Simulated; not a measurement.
W I, 74 electrons, occupied as [Xe] 4f14 5d3 6s2 7s1 (not the ground configuration).

All-electron calculation, scalar-relativistic Kohn-Sham, PBE, spin-polarised, spherical densities, point nucleus; open shells are filled with parallel spins first (spin-orbit coupling, left out, can overturn this in heavy ions). Program: a radial shooting solver on a logarithmic mesh with Libxc functionals.

Energy parts (eV):
part                       energy
total                  -439255.57
kinetic                 484096.83
electron-nucleus      -1085717.44
Hartree                 171140.78
exchange-correlation     -8775.74

Orbitals (lengths in bohr, moments of r in powers of bohr; <r^-3> diverges for s and p1/2; r(max) is where P^2 peaks):
[
 {"orbital": "1s down", "occ.": "1", "eigenvalue (eV)": "-69504.66", "<r^2>": "0.0004628", "<r^-3>": "-", "r(max)": "0.01145", "<r^4>": "5.812e-07"},
 {"orbital": "1s up", "occ.": "1", "eigenvalue (eV)": "-69504.66", "<r^2>": "0.0004628", "<r^-3>": "-", "r(max)": "0.01145", "<r^4>": "5.812e-07"},
 {"orbital": "2s up", "occ.": "1", "eigenvalue (eV)": "-12001.59", "<r^2>": "0.007118", "<r^-3>": "-", "r(max)": "0.06566", "<r^4>": "0.00008746"},
 {"orbital": "2s down", "occ.": "1", "eigenvalue (eV)": "-12001.45", "<r^2>": "0.007118", "<r^-3>": "-", "r(max)": "0.06566", "<r^4>": "0.00008746"},
 {"orbital": "2p up", "occ.": "3", "eigenvalue (eV)": "-10495.59", "<r^2>": "0.005892", "<r^-3>": "19750", "r(max)": "0.05388", "<r^4>": "0.00006873"},
 {"orbital": "2p down", "occ.": "3", "eigenvalue (eV)": "-10495.48", "<r^2>": "0.005892", "<r^-3>": "19750", "r(max)": "0.05388", "<r^4>": "0.00006873"},
 {"orbital": "3s up", "occ.": "1", "eigenvalue (eV)": "-2768.945", "<r^2>": "0.04621", "<r^-3>": "-", "r(max)": "0.1852", "<r^4>": "0.003216"},
 {"orbital": "3s down", "occ.": "1", "eigenvalue (eV)": "-2768.910", "<r^2>": "0.04621", "<r^-3>": "-", "r(max)": "0.1852", "<r^4>": "0.003216"},
 {"orbital": "3p up", "occ.": "3", "eigenvalue (eV)": "-2323.050", "<r^2>": "0.04698", "<r^-3>": "4406", "r(max)": "0.1834", "<r^4>": "0.003462"},
 {"orbital": "3p down", "occ.": "3", "eigenvalue (eV)": "-2323.008", "<r^2>": "0.04698", "<r^-3>": "4406", "r(max)": "0.1834", "<r^4>": "0.003462"},
 {"orbital": "3d up", "occ.": "5", "eigenvalue (eV)": "-1810.599", "<r^2>": "0.03897", "<r^-3>": "565.9", "r(max)": "0.1494", "<r^4>": "0.002676"},
 {"orbital": "3d down", "occ.": "5", "eigenvalue (eV)": "-1810.510", "<r^2>": "0.03897", "<r^-3>": "565.9", "r(max)": "0.1494", "<r^4>": "0.002676"},
 {"orbital": "4s up", "occ.": "1", "eigenvalue (eV)": "-576.3437", "<r^2>": "0.2281", "<r^-3>": "-", "r(max)": "0.4206", "<r^4>": "0.07549"},
 {"orbital": "4s down", "occ.": "1", "eigenvalue (eV)": "-576.2250", "<r^2>": "0.2281", "<r^-3>": "-", "r(max)": "0.4206", "<r^4>": "0.07548"},
 {"orbital": "4p up", "occ.": "3", "eigenvalue (eV)": "-430.1108", "<r^2>": "0.2599", "<r^-3>": "1023", "r(max)": "0.4412", "<r^4>": "0.1007"},
 {"orbital": "4p down", "occ.": "3", "eigenvalue (eV)": "-430.0012", "<r^2>": "0.2599", "<r^-3>": "1023", "r(max)": "0.4412", "<r^4>": "0.1007"},
 {"orbital": "4d up", "occ.": "5", "eigenvalue (eV)": "-244.8750", "<r^2>": "0.3032", "<r^-3>": "112.4", "r(max)": "0.4522", "<r^4>": "0.1485"},
 {"orbital": "4d down", "occ.": "5", "eigenvalue (eV)": "-244.7429", "<r^2>": "0.3029", "<r^-3>": "112.5", "r(max)": "0.4522", "<r^4>": "0.1480"},
 {"orbital": "5s up", "occ.": "1", "eigenvalue (eV)": "-86.0134", "<r^2>": "1.280", "<r^-3>": "-", "r(max)": "0.9634", "<r^4>": "2.412"},
 {"orbital": "5s down", "occ.": "1", "eigenvalue (eV)": "-84.7083", "<r^2>": "1.266", "<r^-3>": "-", "r(max)": "0.9601", "<r^4>": "2.358"},
 {"orbital": "5p up", "occ.": "3", "eigenvalue (eV)": "-50.1783", "<r^2>": "1.759", "<r^-3>": "147.1", "r(max)": "1.093", "<r^4>": "4.751"},
 {"orbital": "5p down", "occ.": "3", "eigenvalue (eV)": "-48.4478", "<r^2>": "1.738", "<r^-3>": "150.5", "r(max)": "1.086", "<r^4>": "4.654"},
 {"orbital": "4f up", "occ.": "7", "eigenvalue (eV)": "-39.7251", "<r^2>": "0.4664", "<r^-3>": "19.04", "r(max)": "0.4288", "<r^4>": "0.5196"},
 {"orbital": "4f down", "occ.": "7", "eigenvalue (eV)": "-39.4248", "<r^2>": "0.4590", "<r^-3>": "19.15", "r(max)": "0.4287", "<r^4>": "0.4961"},
 {"orbital": "5d up", "occ.": "3", "eigenvalue (eV)": "-10.6426", "<r^2>": "4.177", "<r^-3>": "7.696", "r(max)": "1.466", "<r^4>": "32.28"},
 {"orbital": "6s up", "occ.": "1", "eigenvalue (eV)": "-10.0480", "<r^2>": "9.238", "<r^-3>": "-", "r(max)": "2.498", "<r^4>": "131.2"},
 {"orbital": "6s down", "occ.": "1", "eigenvalue (eV)": "-8.7427", "<r^2>": "10.04", "<r^-3>": "-", "r(max)": "2.562", "<r^4>": "157.8"},
 {"orbital": "5d down", "occ.": "0", "eigenvalue (eV)": "-8.6168", "<r^2>": "4.454", "<r^-3>": "7.574", "r(max)": "1.457", "<r^4>": "38.85"},
 {"orbital": "7s up", "occ.": "1", "eigenvalue (eV)": "-1.6769", "<r^2>": "73.52", "<r^-3>": "-", "r(max)": "7.463", "<r^4>": "7684"}
]

The highest occupied level is 7s up at -1.677 eV. The configuration is held as typed, so some empty levels lie below it. The density falls to 0.001 e/bohr^3 at r = 4.52 bohr.

Timing: the run behind this took 0.4 s on one thread (processor not recorded).
